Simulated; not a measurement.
Reactions of BClH2O2 (`OB(O)Cl`).

Program: an electronic-structure code. Geometries: PBE0-D4/def2-TZVP. ΔE: electronic, gas phase. CBS: MP2 limit from def2 TZ/QZ plus the TZ coupled-cluster correction, frozen cores. This one scheme is used for every species. DFT in def2-TZVPP. def2 core potentials past Kr. For Se, Te outer-core shells are correlated without core-valence functions, which leaves a few kJ/mol of doubt a bond. Scalar relativity is left out up to krypton. Each species was taken in one conformer, which may not be the lowest.

```
                                               reaction  ωB97M-V (kcal/mol)  CCSD(T)/CBS(def2) (kcal/mol)
`OB(O)Cl` + `FC(F)(F)[SeH]` → `OB(O)[Se]C(F)(F)F` + HCl                 6.7                           5.8
 `OB(O)Cl` + `O=C/C=C\O` → `O[B-]1(O)OC=CC=[O+]1` + HCl                -1.2                          -1.0
  `OB(O)Cl` + `C[SiH2][TeH]` → `C[SiH2][Te]B(O)O` + HCl                11.6                           9.6
                  `OB(O)Cl` + H₂Te → `OB(O)[TeH]` + HCl                13.7                          11.5
         `OB(O)Cl` + `C[SiH2]O` → `C[SiH2]OB(O)O` + HCl               -11.2                         -11.6
```

Largest T1 diagnostic: 0.018, for `O=C/C=C\O`.

Wall-clock times of runs on species here: PBE0-D4/def2-TZVP vibrational analysis (8 runs), 1.5 s to 4 min each. They ran on 2 to 4 threads of Arm Neoverse V2 (where recorded). Some shared hosts; development build.
